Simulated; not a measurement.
Exchange energies: the exact (Fock) value of the Kohn-Sham orbitals and density-functional approximations, in hartree. Species: Sn2+ [Kr] 4d10 5s2; Fe3+ [Ar] 3d5; P4+ [Ne] 3s1; Tc [Kr] 4d5 5s2. Calculated with a radial shooting solver on a logarithmic mesh with Libxc functionals: non-relativistic Kohn-Sham, LDA (Slater exchange, Perdew-Wang correlation), spin-polarised, spherical densities, point nucleus. Every spin shell is full or empty, so the densities are truly spherical. Functionals are evaluated on that one density, not self-consistently.

functional      Sn2+      Fe3+       P4+        Tc
exact       -158.171  -53.5829  -21.2564  -124.211
LDA          -150.52   -50.098   -19.480   -117.84
B88          -158.24   -53.623   -21.254   -124.30
PBE          -157.53   -53.347   -21.130   -123.73
PBEsol       -154.62   -52.033   -20.482   -121.29
revPBE       -157.75   -53.499   -21.233   -123.92
RPBE         -157.84   -53.551   -21.265   -124.00
G96          -158.75   -53.733   -21.278   -124.66
APBE         -158.70   -53.862   -21.379   -124.70
r2SCAN       -158.03   -53.595   -21.266   -124.14
MS2          -157.27   -53.477   -21.284   -123.59
Tao-Mo       -156.92   -53.352   -21.235   -123.31
MVS          -158.29   -53.562   -21.207   -124.28

Time and hardware: 4 timed runs behind this took 0.12 to 0.22 s of wall time each, on one thread (processor not recorded).
